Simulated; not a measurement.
Question: Species: Po65+. Configuration: [Ar] 3d1 (the NIST ground configuration). Method: non-relativistic Kohn-Sham, PBE, spin-polarised, spherical densities, point nucleus; open shells are filled with parallel spins first (spin-orbit coupling, left out, can overturn this in heavy ions); relativity is left out, which matters for an element this heavy; computed with a radial shooting solver on a logarithmic mesh with Libxc functionals. Some entries of the table are withheld. Estimate them.

orbital,occ.,eigenvalue (hartree),<r> (bohr)
1s up,1,-3237.919,0.01801
1s down,1,-3237.915,0.01801
2s up,1,-696.8318,0.07499
2s down,1,-696.5266,0.07497
2p up,3,-679.9992,0.06330
2p down,3,-679.7832,0.06328
3s up,1,-280.1516,(1)
3s down,1,-279.9099,(2)
3p up,3,-273.3780,0.1675
3p down,3,-273.1012,0.1676
3d up,1,-262.5508,0.1439
3d down,0,-262.1651,0.1440

Answer: 
(1) 3s up <r> (bohr): 0.1776
(2) 3s down <r> (bohr): 0.1777

Timing: the run behind this took 0.08 s of wall time on one thread (processor not recorded).
